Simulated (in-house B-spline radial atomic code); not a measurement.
Inner levels of fermium as electrons are removed. A shift is the extra binding of the orbital against the neutral atom ([Rn] 5f12 7s2). Computed with an all-electron radial atomic-structure program (B-spline basis): non-relativistic Hartree-Fock, average of the configuration, point nuclei.

This level leaves out relativity, spin-orbit splitting included, which matters for heavy ions.

```json
{"ion": "Fm41+", "configuration": "[Kr] 4d10 4f13", "shift of 3d (eV)": "1439.68", "shift of 1s (eV)": "1486.33", "shift of 3p (eV)": "1430.89", "radius of 3d (bohr)": "0.12705", "radius of 1s (bohr)": "0.015112", "radius of 3p (bohr)": "0.14706", "Σ<r²> (bohr²)": "3.6412", "change of density at nucleus (bohr⁻³)": "-1014.7"}
{"ion": "Fm42+", "configuration": "[Kr] 4d10 4f12", "shift of 3d (eV)": "1528.07", "shift of 1s (eV)": "1573.98", "shift of 3p (eV)": "1518.67", "radius of 3d (bohr)": "0.12697", "radius of 1s (bohr)": "0.015112", "radius of 3p (bohr)": "0.14698", "Σ<r²> (bohr²)": "3.506", "change of density at nucleus (bohr⁻³)": "-949.82"}
{"ion": "Fm43+", "configuration": "[Kr] 4d10 4f11", "shift of 3d (eV)": "1617.79", "shift of 1s (eV)": "1663.05", "shift of 3p (eV)": "1607.72", "radius of 3d (bohr)": "0.12689", "radius of 1s (bohr)": "0.015112", "radius of 3p (bohr)": "0.14689", "Σ<r²> (bohr²)": "3.3749", "change of density at nucleus (bohr⁻³)": "-883.04"}
{"ion": "Fm44+", "configuration": "[Kr] 4d10 4f10", "shift of 3d (eV)": "1708.84", "shift of 1s (eV)": "1753.53", "shift of 3p (eV)": "1698.05", "radius of 3d (bohr)": "0.1268", "radius of 1s (bohr)": "0.015112", "radius of 3p (bohr)": "0.1468", "Σ<r²> (bohr²)": "3.2479", "change of density at nucleus (bohr⁻³)": "-814.38"}
{"ion": "Fm45+", "configuration": "[Kr] 4d10 4f9", "shift of 3d (eV)": "1801.2", "shift of 1s (eV)": "1845.43", "shift of 3p (eV)": "1789.64", "radius of 3d (bohr)": "0.12671", "radius of 1s (bohr)": "0.015112", "radius of 3p (bohr)": "0.1467", "Σ<r²> (bohr²)": "3.1248", "change of density at nucleus (bohr⁻³)": "-743.85"}
{"ion": "Fm46+", "configuration": "[Kr] 4d10 4f8", "shift of 3d (eV)": "1894.87", "shift of 1s (eV)": "1938.74", "shift of 3p (eV)": "1882.48", "radius of 3d (bohr)": "0.12661", "radius of 1s (bohr)": "0.015112", "radius of 3p (bohr)": "0.1466", "Σ<r²> (bohr²)": "3.0053", "change of density at nucleus (bohr⁻³)": "-671.46"}
{"ion": "Fm47+", "configuration": "[Kr] 4d10 4f7", "shift of 3d (eV)": "1989.85", "shift of 1s (eV)": "2033.45", "shift of 3p (eV)": "1976.56", "radius of 3d (bohr)": "0.12652", "radius of 1s (bohr)": "0.015112", "radius of 3p (bohr)": "0.14649", "Σ<r²> (bohr²)": "2.8893", "change of density at nucleus (bohr⁻³)": "-597.17"}
{"ion": "Fm48+", "configuration": "[Kr] 4d10 4f6", "shift of 3d (eV)": "2086.12", "shift of 1s (eV)": "2129.56", "shift of 3p (eV)": "2071.88", "radius of 3d (bohr)": "0.12641", "radius of 1s (bohr)": "0.015112", "radius of 3p (bohr)": "0.14638", "Σ<r²> (bohr²)": "2.7766", "change of density at nucleus (bohr⁻³)": "-521.01"}
{"ion": "Fm49+", "configuration": "[Kr] 4d10 4f5", "shift of 3d (eV)": "2183.67", "shift of 1s (eV)": "2227.08", "shift of 3p (eV)": "2168.41", "radius of 3d (bohr)": "0.12631", "radius of 1s (bohr)": "0.015112", "radius of 3p (bohr)": "0.14627", "Σ<r²> (bohr²)": "2.6672", "change of density at nucleus (bohr⁻³)": "-442.97"}
{"ion": "Fm50+", "configuration": "[Kr] 4d10 4f4", "shift of 3d (eV)": "2282.51", "shift of 1s (eV)": "2325.99", "shift of 3p (eV)": "2266.16", "radius of 3d (bohr)": "0.1262", "radius of 1s (bohr)": "0.015112", "radius of 3p (bohr)": "0.14615", "Σ<r²> (bohr²)": "2.5609", "change of density at nucleus (bohr⁻³)": "-363.06"}
{"ion": "Fm51+", "configuration": "[Kr] 4d10 4f3", "shift of 3d (eV)": "2382.61", "shift of 1s (eV)": "2426.29", "shift of 3p (eV)": "2365.12", "radius of 3d (bohr)": "0.12608", "radius of 1s (bohr)": "0.015112", "radius of 3p (bohr)": "0.14603", "Σ<r²> (bohr²)": "2.4576", "change of density at nucleus (bohr⁻³)": "-281.27"}
{"ion": "Fm52+", "configuration": "[Kr] 4d10 4f2", "shift of 3d (eV)": "2483.98", "shift of 1s (eV)": "2527.99", "shift of 3p (eV)": "2465.27", "radius of 3d (bohr)": "0.12597", "radius of 1s (bohr)": "0.015112", "radius of 3p (bohr)": "0.14591", "Σ<r²> (bohr²)": "2.357", "change of density at nucleus (bohr⁻³)": "-197.62"}
{"ion": "Fm53+", "configuration": "[Kr] 4d10 4f1", "shift of 3d (eV)": "2586.61", "shift of 1s (eV)": "2631.08", "shift of 3p (eV)": "2566.61", "radius of 3d (bohr)": "0.12585", "radius of 1s (bohr)": "0.015113", "radius of 3p (bohr)": "0.14578", "Σ<r²> (bohr²)": "2.2593", "change of density at nucleus (bohr⁻³)": "-112.06"}
{"ion": "Fm54+", "configuration": "[Kr] 4d10", "shift of 3d (eV)": "2690.49", "shift of 1s (eV)": "2735.55", "shift of 3p (eV)": "2669.13", "radius of 3d (bohr)": "0.12572", "radius of 1s (bohr)": "0.015113", "radius of 3p (bohr)": "0.14564", "Σ<r²> (bohr²)": "2.1641", "change of density at nucleus (bohr⁻³)": "-24.659"}
{"ion": "Fm55+", "configuration": "[Kr] 4d9", "shift of 3d (eV)": "2789.23", "shift of 1s (eV)": "2846.08", "shift of 3p (eV)": "2765.78", "radius of 3d (bohr)": "0.12573", "radius of 1s (bohr)": "0.015113", "radius of 3p (bohr)": "0.1455", "Σ<r²> (bohr²)": "2.0551", "change of density at nucleus (bohr⁻³)": "79.321"}
{"ion": "Fm56+", "configuration": "[Kr] 4d8", "shift of 3d (eV)": "2888.85", "shift of 1s (eV)": "2957.76", "shift of 3p (eV)": "2863.22", "radius of 3d (bohr)": "0.1256", "radius of 1s (bohr)": "0.015113", "radius of 3p (bohr)": "0.14534", "Σ<r²> (bohr²)": "1.9482", "change of density at nucleus (bohr⁻³)": "184.9"}
{"ion": "Fm57+", "configuration": "[Kr] 4d7", "shift of 3d (eV)": "2989.33", "shift of 1s (eV)": "3070.59", "shift of 3p (eV)": "2961.47", "radius of 3d (bohr)": "0.12546", "radius of 1s (bohr)": "0.015113", "radius of 3p (bohr)": "0.14519", "Σ<r²> (bohr²)": "1.8431", "change of density at nucleus (bohr⁻³)": "292.05"}
{"ion": "Fm58+", "configuration": "[Kr] 4d6", "shift of 3d (eV)": "3090.67", "shift of 1s (eV)": "3184.58", "shift of 3p (eV)": "3060.51", "radius of 3d (bohr)": "0.12533", "radius of 1s (bohr)": "0.015113", "radius of 3p (bohr)": "0.14503", "Σ<r²> (bohr²)": "1.74", "change of density at nucleus (bohr⁻³)": "400.83"}
{"ion": "Fm59+", "configuration": "[Kr] 4d5", "shift of 3d (eV)": "3192.86", "shift of 1s (eV)": "3299.71", "shift of 3p (eV)": "3160.35", "radius of 3d (bohr)": "0.12519", "radius of 1s (bohr)": "0.015113", "radius of 3p (bohr)": "0.14487", "Σ<r²> (bohr²)": "1.6388", "change of density at nucleus (bohr⁻³)": "511.2"}
{"ion": "Fm60+", "configuration": "[Kr] 4d4", "shift of 3d (eV)": "3295.91", "shift of 1s (eV)": "3416", "shift of 3p (eV)": "3260.99", "radius of 3d (bohr)": "0.12505", "radius of 1s (bohr)": "0.015113", "radius of 3p (bohr)": "0.14471", "Σ<r²> (bohr²)": "1.5394", "change of density at nucleus (bohr⁻³)": "623.17"}
{"ion": "Fm61+", "configuration": "[Kr] 4d3", "shift of 3d (eV)": "3399.81", "shift of 1s (eV)": "3533.44", "shift of 3p (eV)": "3362.42", "radius of 3d (bohr)": "0.12491", "radius of 1s (bohr)": "0.015113", "radius of 3p (bohr)": "0.14455", "Σ<r²> (bohr²)": "1.4418", "change of density at nucleus (bohr⁻³)": "736.74"}
{"ion": "Fm62+", "configuration": "[Kr] 4d2", "shift of 3d (eV)": "3504.56", "shift of 1s (eV)": "3652.03", "shift of 3p (eV)": "3464.63", "radius of 3d (bohr)": "0.12477", "radius of 1s (bohr)": "0.015113", "radius of 3p (bohr)": "0.14438", "Σ<r²> (bohr²)": "1.3459", "change of density at nucleus (bohr⁻³)": "851.9"}
{"ion": "Fm63+", "configuration": "[Kr] 4d1", "shift of 3d (eV)": "3610.16", "shift of 1s (eV)": "3771.76", "shift of 3p (eV)": "3567.64", "radius of 3d (bohr)": "0.12462", "radius of 1s (bohr)": "0.015113", "radius of 3p (bohr)": "0.14421", "Σ<r²> (bohr²)": "1.2517", "change of density at nucleus (bohr⁻³)": "968.69"}
```

Timing: 24 timed runs behind this took 0.04 to 0.2 s of wall time each (median 0.07 s), on one thread (processor not recorded).
